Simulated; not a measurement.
Values are calculated unless marked as measured or tabulated.
Exchange energies: the exact (Fock) value of the Kohn-Sham orbitals and density-functional approximations, as 100 (|E| - |E exact|)/|E exact|, negative where the magnitude is too small. Species: Fr [Rn] 7s1; P3+ [Ne] 3s2; Ge2+ [Ar] 3d10 4s2. Level of theory: non-relativistic Kohn-Sham, PBE, spin-polarised, spherical densities, point nucleus (a radial shooting solver on a logarithmic mesh with Libxc functionals). Every spin shell is full or empty, so the densities are truly spherical. Functionals are evaluated on that one density, not self-consistently.

functional             Fr       P3+      Ge2+
exact (hartree)  -394.333  -21.6239  -76.8481
LDA                 -3.70     -8.25     -5.64
B88                 +0.02     +0.06     +0.27
PBEsol              -1.78     -3.56     -2.44
PW91                0.00     -0.07     +0.22
PW86                -0.46     +0.64     +0.32
OPTX                +1.94     +0.03     +0.96
B86b                -0.05     +0.16     +0.28
EV93                -0.58     +1.53     +0.34
MS2                 -0.71     +0.18     -0.22
MVS                 +0.03     -0.28     +0.13

Timing: 3 timed runs behind this took 0.13 to 0.34 s of wall time each, on one thread (processor not recorded).
